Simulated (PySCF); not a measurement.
Yb(CH3)3 at several levels of theory

Computed with PySCF 2.14.0 (density fitting, no spin-orbit coupling) at the geometry relaxed with PBE0:

```xyz
13
Yb(CH3)3 (singlet in the valence; each metal's 4f electrons, 13 of them, lie in its core potential, out of spins and levels)
Yb    0.0000    0.0000    0.7214
C     2.2149   -0.0036    0.0134
H     2.3540    0.7046   -0.8268
H     2.9551    0.2956    0.7820
H     2.5372   -0.9955   -0.3576
C    -1.1043    1.9200    0.0134
H    -1.7872    1.6863   -0.8268
H    -1.7335    2.4114    0.7820
H    -0.4065    2.6951   -0.3576
C    -1.1106   -1.9164    0.0134
H    -0.5668   -2.3909   -0.8268
H    -1.2216   -2.7070    0.7820
H    -2.1307   -1.6996   -0.3576
```

```csv
level,basis,state,HOMO (eV),gap (eV),charge on Yb1 (e),population of f-type functions on Yb1 (polarisation alone where 4f lies in the core),dipole about the centre of mass (D),largest force component (eV/Å)
PBE0,"Yb lcecp-1-SVP with ECP59, C def2-SVP, H def2-SVP",singlet,-6.29,4.60,1.08,0.02,3.68,0.01
```

In the lcecp rows the 4f levels are missing from HOMO and gap, and the state counts the valence alone.

Charges are Mulliken's, which hang on the basis. The relaxation used the grid (50, 194), these runs (75, 302) or, all-electron (x2c bases, spin-free X2C Hamiltonian), (99, 590).

Task: A further run in the first row's basis gives HOMO (eV) -8.69, gap (eV) 8.74, charge on Yb1 (e) 1.08, population of f-type functions on Yb1 (polarisation alone where 4f lies in the core) 0.02, dipole about the centre of mass (D) 3.93, largest force component (eV/Å) 0.25. Which level was it?
A. wB97X
B. HF

Result: A. The others give HOMO -9.29 eV (HF).

In the first row's basis the gap widens with exact exchange: 4.6 eV for PBE0 (a fixed share); 8.7 to 9.5 eV for wB97X, Hartree–Fock (rising or full at long range).

No frequency check is given that shows the relaxed geometry to be a minimum, and it was reached by following one of several unstable modes of a saddle point. An lcecp potential fixes the number of 4f electrons, so in runs with it no electron can move into or out of that shell.

Timing: 3 timed runs behind this (inputs of 13 atoms) took 3.1 to 59 s of wall time each, on 2 threads of Arm Neoverse V2. The hosts were shared, so the times are rough.
